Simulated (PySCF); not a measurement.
## MSi cations for M along the halogens

CCSD(T) with double-zeta basis sets in PySCF, for the lowest determinant that a PBE0 search found; no spin–orbit coupling. De refers to high-spin ground-configuration atoms (the charge goes to the atom of lower measured ionisation energy or higher electron affinity, which is not always the lowest computed limit).

| M | basis | reference, frozen orbitals | charged atom | state (unpaired electrons) | Re (Å) | ωe (cm⁻¹) | De (eV) |
| --- | --- | --- | --- | --- | --- | --- | --- |
| F | 6-31G(d,p) | RHF, 6 | Si+ | singlet (closed shell) | 1.561 | 1044 | 6.41 |
| Cl | def2-SVP | RHF, 10 | Si+ | singlet (closed shell) | 1.972 | 680 | 4.74 |
| Br | def2-SVP | RHF, 14 | Si+ | singlet (closed shell) | 2.125 | 534 | 4.29 |
| I | x2c-SVPall | RHF, 23 | Si+ | singlet (closed shell) | 2.341 | 449 | 3.84 |
| At | cc-pV(D+d)Z/cc-pVDZ-PP | RHF, 9 | Si+ | singlet (closed shell) | 2.436 | 408 | n/a |

The shortest bond is that of SiF⁺ (1.561 Å), the longest that of SiAt⁺ (2.436 Å).

The rows differ in basis set, which adds steps of its own.

Down a group the atoms grow and get heavier, so bonds lengthen and wavenumbers fall; this series shows no clear exception.

Correlated steps freeze the inner cores (6 to 23 orbitals); shallow outer-core shells are correlated. Correlated levels converge slowly with the basis: in double zeta they bind strong bonds too weakly, by up to about 1 eV, and carry superposition errors of some tenths. These are scalar-relativistic numbers at best; spin–orbit coupling would shift them, the dissociation energy most. For an ion De counts to the pair picked by the measured ionisation energies or electron affinities, which need not be the lowest pair at this level. Where the molecule has an RHF reference, its open-shell atoms are computed with UHF. The CCSD T1 diagnostic is raised in SiAt⁺, SiF⁺, SiI⁺, a sign that a single reference may not be enough there.
